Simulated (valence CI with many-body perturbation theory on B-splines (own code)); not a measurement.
**Questions on Ds XCVIII**

Computed by configuration interaction combined with many-body perturbation theory (CI+MBPT): three valence electrons over a frozen Dirac-Fock core [Ne], a basis of 9 s, 9 p, 8 d, 6 f, 3 g, 1 h functions for each j, with the one-electron correlation potential Σ1 (screened to all orders), the two-electron term Σ2, the three-electron term Σ3, Breit, model QED; selected single and double excitations, second order for the rest, scaled by the run's own slope (own B-spline code, finite nucleus).

The last digits are not significant, and no measured levels were compared; by estimate large intervals hold to a few tenths of a per cent, small ones and those within an open d or f shell to about a per cent.

Levels are named by their leading jj configuration (3d3/2^4 stands for four electrons in 3d with j = 3/2), which in mixed levels can hold well under half, so a name can repeat and another be missing.

Rates and lifetimes use the calculated energies. Strong lines usually hold to 10 to 20 %, long lifetimes can be off by a factor of two.

(1) What is the ground level?

(2) What is the ionisation energy?

(3) How well does LS coupling describe the low levels?

(4) Where does the other parity begin?

(5) What are the static dipole polarisabilities of the lowest levels?

(6) Among levels below 6425.0 eV, which E1 lines absorb most strongly from the ground level?

## Answers

(1) (3s^2 3p1/2) J=1/2, composition 100 % 3s²3p ²P°, g = 0.615.

(2) 18634 eV; NIST lists 18600 ± 400 eV (theoretical).

(3) Among the lowest 20 levels the leading LS term, summed over configurations, holds 60 % on average. For single configurations the figures are 56 % in LS and 92 % in jj coupling. Terms mix most in the J = 5/2 level at 4265.1 eV, where the leading one holds 38 %.

(4) At (3s 3p1/2^2) J=1/2, 322.7 eV.

(5) (3s^2 3p1/2) J=1/2 0.000298 bohr³, of which the core gives 6.79e-06.

(6) to (3s^2 3d3/2) J=3/2 at 0.3957 nm, f = 1.09; to (3s 3p1/2 3p3/2) J=1/2 at 0.4026 nm, f = 0.386; to (3s 3p1/2 3p3/2) J=3/2 at 0.4063 nm, f = 0.0860.

The calculation behind this took 17 s of wall time on one thread of Arm Neoverse V1. The host was shared with other jobs, which can slow a run.
